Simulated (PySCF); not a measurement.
Atomic charges by several schemes

trans-Mo(C2H4)2(CO)4, C8H8MoO4 (singlet state).
Geometry (PBE0-D3(BJ)/def2-SVP, Å), atoms numbered from 1 in this order:
```
atom  x, y, z in Å
Mo1   -0.010    0.001    0.004
C2    -0.023    0.693    2.209
C3     0.002   -0.713    2.201
H4     0.886    1.249    2.452
H5    -0.953    1.216    2.450
H6    -0.907   -1.272    2.439
H7     0.932   -1.238    2.439
C8    -0.711    0.002   -2.199
C9     0.695    0.028   -2.197
H10   -1.234   -0.926   -2.443
H11   -1.270    0.913   -2.432
H12    1.220    0.959   -2.430
H13    1.252   -0.880   -2.443
C14    2.027    0.034    0.114
O15    3.170    0.051    0.172
C16   -2.047   -0.040    0.112
O17   -3.189   -0.065    0.169
C18   -0.045    2.038   -0.093
O19   -0.063    3.181   -0.145
C20    0.030   -2.035   -0.120
O21    0.053   -3.177   -0.189
```

Density: PBE0/pcSseg-1 (def2-TZVP on Mo) (PySCF); schemes: Mulliken and ESP-fitted. Isolated species at its PBE0-D3(BJ)/def2-SVP geometry, gas phase. Atoms past krypton carry effective core potentials; spin–orbit coupling is left out.

Q: Tabulate the Mulliken and ESP-fitted charges.

A: In e:

```tsv
atom	environment	Mulliken	ESP-fitted
Mo1	molybdenum bonded to 8 C	-1.203	+1.479
C2	carbon bonded to C, Mo and 2 H	-0.179	-0.343
C3	carbon bonded to C, Mo and 2 H	-0.179	-0.357
H4	hydrogen on C2	+0.172	+0.113
H5	hydrogen on C2	+0.172	+0.114
H6	hydrogen on C3	+0.172	+0.115
H7	hydrogen on C3	+0.172	+0.117
C8	carbon bonded to C, Mo and 2 H	-0.179	-0.348
C9	carbon bonded to C, Mo and 2 H	-0.180	-0.352
H10	hydrogen on C8	+0.172	+0.113
H11	hydrogen on C8	+0.172	+0.115
H12	hydrogen on C9	+0.172	+0.116
H13	hydrogen on C9	+0.172	+0.116
C14	carbon bonded to Mo and O	+0.368	-0.086
O15	oxygen bonded to C	-0.232	-0.161
C16	carbon bonded to Mo and O	+0.367	-0.078
O17	oxygen bonded to C	-0.232	-0.166
C18	carbon bonded to Mo and O	+0.367	-0.101
O19	oxygen bonded to C	-0.232	-0.155
C20	carbon bonded to Mo and O	+0.368	-0.088
O21	oxygen bonded to C	-0.232	-0.162
```

Mean size of the charges over all atoms: Mulliken 0.271 e, ESP-fitted 0.228 e. Each set sums to the total charge, 0, to within 0.001 e. The Mulliken scheme gives each basis function's population to the atom it is centred on and halves the overlap population of two atoms between them.

Lowest charge. The schemes don't all agree: Mulliken Mo1 (-1.203); ESP-fitted C3 (-0.357).

Highest charge. The schemes don't all agree: Mulliken C14 and C20 (+0.368); ESP-fitted Mo1 (+1.479).

Q: How many electrons does the Mulliken scheme count on O15?

A: Z − q = 8 − (-0.232) = 8.232.

Q: Sum the charges by element, for elements with more than one atom.

A: 
```
element  atoms  Mulliken  ESP-fitted
      C      8    +0.752      -1.753
      H      8    +1.378      +0.918
      O      4    -0.927      -0.644
```

The PBE0/pcSseg-1 Mo:def2-TZVP NMR shielding run behind this (21 atoms in its input) took 58 s of wall time on 2 threads of Intel Xeon 6975P-C, with a peak memory of 2.4 GiB. The host was shared with other jobs.
